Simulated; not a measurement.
Polarisabilities and homonuclear dispersion coefficients (atomic units). Calculated with a radial shooting solver on a logarithmic mesh with Libxc functionals: non-relativistic Kohn-Sham, LB94 model potential, spin-polarised, spherical densities, point nucleus. Response by self-consistent Sternheimer equations with the Hartree and adiabatic LDA kernel. "Uncoupled" leaves out the induced potential. Quadrupole and octupole values are given only where no p, d or f shell is open. The Sternheimer factor gamma scales a distant field gradient at the nucleus by 1 - gamma.

species	configuration	alpha1 (bohr^3)	alpha1, uncoupled	alpha2 (bohr^5)	alpha3 (bohr^7)	C6	C8	Sternheimer gamma	recommended alpha1
Ne	[Ne]	2.591	2.982	7.249	40.84	6.104	85.24	-9.41	2.6611 +/- 3e-05
Mg2+	[Ne]	0.4979	0.5653	0.5740	1.162	0.6014	3.554	-3.56	-
Al3+	[Ne]	0.2790	0.3143	0.2370	0.3406	0.2609	1.142	-2.63	-
Si4+	[Ne]	0.1703	0.1905	0.1115	0.1203	0.1273	0.4312	-2.05	-
P5+	[Ne]	0.1105	0.1228	0.05769	0.04857	0.06770	0.1831	-1.67	-
S6+	[Ne]	0.07513	0.08301	0.03205	0.02168	0.03845	0.08510	-1.40	-
Cl7+	[Ne]	0.05301	0.05825	0.01884	0.01048	0.02303	0.04251	-1.20	-
Ar8+	[Ne]	0.03854	0.04215	0.01160	0.005398	0.01440	0.02253	-1.05	-

Recommended values: Schwerdtfeger and Nagle, table of static dipole polarisabilities (2023 update), measured or computed.

Cost: 8 timed runs behind this needed 0.48 to 5.5 s of wall time each (median 0.5 s), on one thread (processor not recorded).
